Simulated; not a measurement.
Reactions of CH$_{7}$BGeO (`[BH2][GeH2][O]C`).

Gas-phase electronic energies from the program, PBE0-D4/def2-TZVP geometries. CBS: MP2 limit from def2 TZ/QZ plus the TZ coupled-cluster correction, frozen cores. This one scheme is used for every species. DFT in def2-TZVPP. For Ge, Se outer-core shells are correlated without core-valence functions, which leaves a few kJ/mol of doubt a bond. Scalar relativity is left out up to krypton. One conformer a species, not always the lowest.

| reaction | CCSD(T)/CBS(def2) (kJ/mol) |
| --- | --- |
| `[BH2][GeH2][O]C` + `C=CCN[SiH3]` → `BN([SiH3])CC=C` + `C[O][GeH3]` | -156 |
| `[BH2][GeH2][O]C` + H₂O → `[BH2][GeH2][OH]` + CH₃OH | ? |
| `[BH2][GeH2][O]C` + `NCS` → `CNCS` + `[BH2][GeH2][OH]` | ? |
| `[BH2][GeH2][O]C` + `OBF` → `BOBF` + `C[O][GeH3]` | -123 |
| `[BH2][GeH2][O]C` + `CPC` → `CP(C)C` + `[BH2][GeH2][OH]` | -81 |
| `[BH2][GeH2][O]C` + CH₄ → `C[O][GeH2][CH3]` + BH₃ | 5 |
| `[BH2][GeH2][O]C` + `OC[SiH2]Cl` → `BOC[SiH2]Cl` + `C[O][GeH3]` | -156 |
| `[BH2][GeH2][O]C` + `CCCC(=O)O` → `[BH2][GeH2][OH]` + `CCCC(=O)OC` | ? |
| `[BH2][GeH2][O]C` + `[SiH3]C[SiH2][SeH]` → `C[O][GeH2][SeH]` + `B[SiH2]C[SiH3]` | 13 |
| `[BH2][GeH2][O]C` + `COCN` → `BNCOC` + `C[O][GeH3]` | -154 |

(1) Fill in the missing values. (Best estimate.)

Largest T1 diagnostic: 0.013, for `BOBF`.

Results:

(1) Computed: `[BH2][GeH2][O]C` + H₂O → `[BH2][GeH2][OH]` + CH₃OH: +6.7 kJ/mol; `[BH2][GeH2][O]C` + `NCS` → `CNCS` + `[BH2][GeH2][OH]`: -26.6 kJ/mol; `[BH2][GeH2][O]C` + `CCCC(=O)O` → `[BH2][GeH2][OH]` + `CCCC(=O)OC`: -13.2 kJ/mol.

Wall times of runs on species here (3 to 17 atoms): PBE0-D4/def2-TZVPP single point (25 runs), 0.2 to 7 s each on 2 to 4 threads, plus one NVIDIA H100 GPU for 2 of the runs; PBE0-D4/def2-TZVP vibrational analysis (17 runs), 0.8 s to 4.2 min each on 2 to 4 threads. They ran on various AMD EPYC, Arm Neoverse and Intel Xeon processors (where recorded). Some hosts and some GPUs were shared with other jobs. The program was a development build.
